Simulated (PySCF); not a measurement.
# Telling isomers of C5H7ClO3Si apart by NMR

All values are calculated (PySCF): GFN2-xTB structure, PBE0/pcSseg-1 with gauge-including orbitals. No solvent model, one computed conformer, fast rotation and ring inversion assumed for equivalent nuclei, non-relativistic Hamiltonian.

Chemical shifts δ = σref − σ; 1H (31.72 ppm) and 13C (186.93 ppm) against TMS, all at this level. Where no couplings were computed, multiplicities follow the n + 1 count of equivalent neighbours, and m marks all less simple cases (inequivalent or close neighbours, rings, F or P nearby). Shifts are as computed. Against solution values, carbons near 30 ppm lie about +3 ppm off and those near 130 ppm about +5 ppm; carbons on Cl a further +6 ppm. Of 1211 compounds with measured shifts, 218 miss one by over three times the rms of a fit or turn the order of signals round; such compounds aren't used in these exercises. Carbons bonded to Cl come out too deshielded. OH and NH positions are gas-phase values without hydrogen bonding to other molecules.

(1) Tabulate the signals of `C=C(C)[C@@H]1O[Si@@H](Cl)OC1=O`, `C[Si](O)(O)c1occc1Cl`, `CO/C=C(/Cl)[C@H]1OC(=O)[SiH2]1`, `C=C(C=O)[Si@H](Cl)OC(C)=O`, `O=C1OC=C([SiH2]CCl)CO1` and their relative energies.

(2) What is the quickest way to tell C=C(C)[C@@H]1O[Si@@H](Cl)OC1=O from C[Si](O)(O)c1occc1Cl?

(3) What is the quickest way to tell C=C(C=O)[Si@H](Cl)OC(C)=O from O=C1OC=C([SiH2]CCl)CO1?

(4) What is the quickest way to tell C[Si](O)(O)c1occc1Cl from CO/C=C(/Cl)[C@H]1OC(=O)[SiH2]1?

Answers

(1) 
```json
{"SMILES": "C=C(C)[C@@H]1O[Si@@H](Cl)OC1=O", "carbon types": "2×C 1×CH 1×CH2 1×CH3", "δC": "174.0, 152.1, 115.0, 81.0, 23.7", "δH": "5.51 (s, 1H), 5.37 (m, 1H), 5.25 (m, 1H), 4.76 (s, 1H), 2.25 (s, 3H)", "E rel. (kcal/mol)": "0.0"}
{"SMILES": "C[Si](O)(O)c1occc1Cl", "carbon types": "2×C 2×CH 1×CH3", "δC": "159.4, 150.7, 136.4, 118.5, 0.9", "δH": "7.55 (m, 1H), 6.59 (m, 1H), 2.37 (br s, 2H), 0.18 (s, 3H)", "E rel. (kcal/mol)": "16.5"}
{"SMILES": "CO/C=C(/Cl)[C@H]1OC(=O)[SiH2]1", "carbon types": "2×C 2×CH 1×CH3", "δC": "182.2, 154.1, 127.3, 69.9, 59.4", "δH": "6.59 (s, 1H), 5.35 (m, 1H), 5.25 (m, 1H), 4.28 (m, 1H), 3.93 (s, 3H)", "E rel. (kcal/mol)": "115.4"}
{"SMILES": "C=C(C=O)[Si@H](Cl)OC(C)=O", "carbon types": "2×C 1×CH 1×CH2 1×CH3", "δC": "201.9, 178.1, 156.3, 155.9, 25.0", "δH": "9.69 (s, 1H), 7.08 (m, 1H), 6.93 (m, 1H), 5.67 (s, 1H), 2.25 (s, 3H)", "E rel. (kcal/mol)": "21.4"}
{"SMILES": "O=C1OC=C([SiH2]CCl)CO1", "carbon types": "2×C 1×CH 2×CH2", "δC": "155.8, 148.7, 110.6, 73.0, 33.6", "δH": "6.70 (s, 1H), 5.35 (s, 2H), 4.53 (t, 2H), 3.07 (t, 2H)", "E rel. (kcal/mol)": "77.6"}
```

Energies are electronic energies at PBE0/pcSseg-1 on these geometries, without zero-point or thermal terms, each for the one conformer computed, which needn't be the lowest.

(2) Both give the same number of carbon signals, but DEPT or the intensities differ. The first has a terminal =CH2 carbon at 115.0 ppm, the second an aromatic CH next to the ring oxygen at 150.7 ppm. Their most deshielded carbons lie at 174.0 and 159.4 ppm. In the proton spectra the most deshielded non-exchanging signals are 5.51 (s, 1H) and 7.55 (m, 1H).

(3) Both give the same number of carbon signals, but DEPT or the intensities differ. The first has a β carbon of a C=C–C=O unit (CH2) at 155.9 ppm, the second an allylic sp3 CH2 bonded to O at 73.0 ppm. Their most deshielded carbons lie at 201.9 and 155.8 ppm. In the proton spectra the most deshielded non-exchanging signals are 9.69 (s, 1H) and 6.70 (s, 1H).

(4) Both give the same number of carbon signals, with the same numbers of each carbon type, so the positions decide. The first has a methyl carbon bonded to Si (CH3) at 0.9 ppm, the second a methyl carbon bonded to O (CH3) at 59.4 ppm. Their most deshielded carbons lie at 159.4 and 182.2 ppm. In the proton spectra the most deshielded non-exchanging signals are 7.55 (m, 1H) and 6.59 (s, 1H).

Cost: 5 timed runs behind this (PBE0/pcSseg-1 NMR shielding; inputs of 17 atoms) took 45 to 84 s of wall time each (median 80 s), on one thread of Arm Neoverse N1 or Arm Neoverse V1. The hosts were shared with other jobs.
